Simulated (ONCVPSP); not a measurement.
# Pseudopotential generation for Te (Z = 52): ONCV, PBE, scalar-relativistic.

ONCVPSP 4.0.1 input, shortened (lines: element, Z, core and valence counts, functional; n l f; lmax; l rc ep ncon nbas qcut; lloc lpopt rc5 dvloc0; l nproj debl; icmod fcfact rcfact), PBE, scalar-relativistic:

```
  Te 52.00    8    3        4      upf
    1    0    2.00
    2    0    2.00
    2    1    6.00
    3    0    2.00
    3    1    6.00
    3    2   10.00
    4    0    2.00
    4    1    6.00
    4    2   10.00
    5    0    2.00
    5    1    3.00
    2
    0    1.35    0.00    4    8    4.40
    1    1.90    0.00    4    9    4.50
    2    1.30    0.00    5   10   12.50
    4    3    1.15    3.00
    0    2    1.10
    1    2    0.80
    2    3    1.40
    1    0.60    0.00
```

All-electron outer shells of the reference configuration (PBE, scalar-relativistic, ld1.x):

| shell | level (eV) | outermost node (bohr) | outermost maximum (bohr) |
| --- | --- | --- | --- |
| 4s | -173.44 | 0.38 | 0.70 |
| 4p | -123.46 | 0.38 | 0.74 |
| 4d | -50.68 | 0.36 | 0.81 |
| 5s | -23.44 | 0.91 | 1.77 |
| 5p | -13.68 | 1.00 | 2.11 |

Question: Does the generator finish with these settings?

Answer: No. ONCVPSP 4.0.1 stopped with "optimize: ERROR ps0norm > uunorm, code will stop": the continuity conditions at rc already need more norm inside rc than the all-electron wave has, so norm conservation cannot be met. It happened in the s channel.

Cost: the ONCVPSP run behind this lasted 0.56 s of wall time on one thread (processor not recorded). The command was `oncvpsp.x < Te.dat > Te.out`.
